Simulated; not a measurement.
`BCB(N)[SiH3]` + `CB(O)F` → `CB(F)O[SiH3]` + `BCBN`  (cleavage of the Si–B bond)

Calculated with an electronic-structure code (gas phase, PBE0-D4/def2-TZVP geometries, no zero-point term in ΔE). CCSD(T)/CBS adds triple-zeta CCSD(T) − MP2 to the extrapolated MP2 energy (def2 sets, frozen cores). DFT in def2-TZVPP. HSE06 is defined as in plane-wave codes. Each species was taken in one conformer, which may not be the lowest.

| level | ΔE (kJ/mol) | difference from CCSD(T)/CBS |
| --- | --- | --- |
| BLYP-D4 | -95.0 | 6.3 |
| r2SCAN-D4 | -95.8 | 5.5 |
| PBE0-D4 | -85.3 | 16.0 |
| HSE06-D4 | -85.2 | 16.1 |
| BHLYP-D4 | -113.0 | -11.7 |
| PBE | -79.6 | 21.7 |
| revPBE | -80.7 | 20.6 |
| r2SCANh | -98.2 | 3.1 |
| CCSD(T)/def2-SVP | -84.4 | 16.9 |
| CCSD/def2-TZVPP | -104.3 | -3.0 |
| CCSD(T)/CBS | -101.3 | 0 |

Largest T1 diagnostic among the species: 0.013.

The D4 term adds +4.8 kJ/mol with B3LYP and +2.7 kJ/mol with PBE0; it sums over pairs of atoms, weighted by their polarisabilities, and B3LYP, whose exchange is more repulsive, gets the larger term. Leaving LDA and LC-ωPBE aside and taking each functional with its dispersion term where it has one, the values, not all of them listed here, spread over 37.7 kJ/mol, from BHLYP-D4 to revPBE-D4. LDA lies +3.7 kJ/mol from PBE without D4. At CCSD(T), def2-SVP lies +16.9 kJ/mol from the extrapolated value and def2-TZVPP +1.9 kJ/mol.

B3LYP here is the variant with VWN-RPA as its local correlation; programs differ in this.

CCSD(T)/CBS has its own doubt, a few kJ/mol and more with outer-core shells, so smaller differences from it don't rank the levels.

Wall times of runs on species here (8 to 14 atoms): revPBE-D4/def2-TZVPP single point (4 runs), 1.5 to 2.7 s each on 2 to 4 threads; PBE0-D4/def2-TZVPP single point (4 runs), 2.4 to 3.5 s each on 2 to 4 threads; HSE06-D4/def2-TZVPP single point, 4 s on 2 threads; PBE0-D4/def2-TZVP vibrational analysis (4 runs), 2 to 2.4 min each on 2 to 4 threads. They ran on Arm Neoverse V1 or Intel Xeon Platinum 8581C (where recorded). Some hosts were shared, so the times are rough. The program was a development build.
